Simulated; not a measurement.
Reactions of Cl₂FSc, SMILES `[F][Sc]([Cl])[Cl]`.

Program: an electronic-structure code. Geometries: PBE0-D4/def2-TZVP. ΔE: electronic, gas phase. CCSD(T)/CBS adds triple-zeta CCSD(T) − MP2 to the extrapolated MP2 energy (def2 sets, frozen cores). This one scheme is used for every species. DFT in def2-TZVPP. For Sc outer-core shells are correlated without core-valence functions, which leaves a few kJ/mol of doubt a bond. Scalar relativity is left out up to krypton. Each species was taken in one conformer, which may not be the lowest.

```json
{"reaction": "`[F][Sc]([Cl])[Cl]` + CH₄ → `[CH3][Sc]([Cl])[Cl]` + H–F", "ωB97X-V (kcal/mol)": "60.9", "CCSD(T)/def2-SVP (kcal/mol)": "66.0", "B2PLYP (kcal/mol)": "61.7"}
{"reaction": "`[F][Sc]([Cl])[Cl]` + HCl → `[Cl][Sc]([Cl])[Cl]` + H–F", "ωB97X-V (kcal/mol)": "5.3", "CCSD(T)/def2-SVP (kcal/mol)": "6.7", "B2PLYP (kcal/mol)": "4.1"}
{"reaction": "`[F][Sc]([Cl])[Cl]` + `O[SiH3]` → `[F][Sc]([Cl])[O][SiH3]` + HCl", "ωB97X-V (kcal/mol)": "2.9", "CCSD(T)/def2-SVP (kcal/mol)": "-2.3", "B2PLYP (kcal/mol)": "2.7"}
{"reaction": "`[F][Sc]([Cl])[Cl]` + H₂O → `[OH][Sc]([F])[Cl]` + HCl", "ωB97X-V (kcal/mol)": "7.7", "CCSD(T)/def2-SVP (kcal/mol)": "5.0", "B2PLYP (kcal/mol)": "7.8"}
{"reaction": "`[F][Sc]([Cl])[Cl]` + H₂O → `[OH][Sc]([Cl])[Cl]` + H–F", "ωB97X-V (kcal/mol)": "11.5", "CCSD(T)/def2-SVP (kcal/mol)": "10.0", "B2PLYP (kcal/mol)": "10.8"}
{"reaction": "`[F][Sc]([Cl])[Cl]` + NH₃ → `[NH2][Sc]([Cl])[Cl]` + H–F", "ωB97X-V (kcal/mol)": "28.4", "CCSD(T)/def2-SVP (kcal/mol)": "29.8", "B2PLYP (kcal/mol)": "27.7"}
{"reaction": "`[F][Sc]([Cl])[Cl]` + CH₄ → `[CH3][Sc]([F])[Cl]` + HCl", "ωB97X-V (kcal/mol)": "56.7", "CCSD(T)/def2-SVP (kcal/mol)": "59.9", "B2PLYP (kcal/mol)": "58.3"}
{"reaction": "`[F][Sc]([Cl])[Cl]` + H–F → `[F][Sc]([F])[Cl]` + HCl", "ωB97X-V (kcal/mol)": "-4.5", "CCSD(T)/def2-SVP (kcal/mol)": "-6.0", "B2PLYP (kcal/mol)": "-3.7"}
{"reaction": "`[F][Sc]([Cl])[Cl]` + CH₃OH → `C[O][Sc]([Cl])[Cl]` + H–F", "ωB97X-V (kcal/mol)": "9.2", "CCSD(T)/def2-SVP (kcal/mol)": "5.8", "B2PLYP (kcal/mol)": "7.8"}
{"reaction": "`[F][Sc]([Cl])[Cl]` + `O[SiH3]` → `[SiH3][O][Sc]([Cl])[Cl]` + H–F", "ωB97X-V (kcal/mol)": "6.8", "CCSD(T)/def2-SVP (kcal/mol)": "3.0", "B2PLYP (kcal/mol)": "5.8"}
```

Task: Give the CCSD(T)/CBS values in the same order. (An estimate is asked.)

Result: The calculation gave: 56.7, 1.5, 1.7, 8.6, 9.1, 25.1, 55.7, -1.3, 5.4, 2.3 kcal/mol.

Largest T1 diagnostic: 0.016, for `[F][Sc]([F])[Cl]`.

Wall times of runs on species here (2 to 8 atoms): CCSD(T)/def2-SVP single point (18 runs), 0.1 to 14 s each on 2 to 4 threads; wB97X-V/def2-TZVPP single point (18 runs), 0.4 to 16 s each on 2 to 4 threads; PBE0-D4/def2-TZVP relaxation (18 runs), 0.65 to 57 s each on 2 to 4 threads, plus one NVIDIA H100 GPU for one of the runs; PBE0-D4/def2-TZVP vibrational analysis (18 runs), 0.8 s to 2.9 min each on 2 to 4 threads, plus one NVIDIA H100 GPU for one of the runs. They ran on various AMD EPYC and Arm Neoverse processors (where recorded). Some hosts and some GPUs were shared with other jobs. The program was a development build.
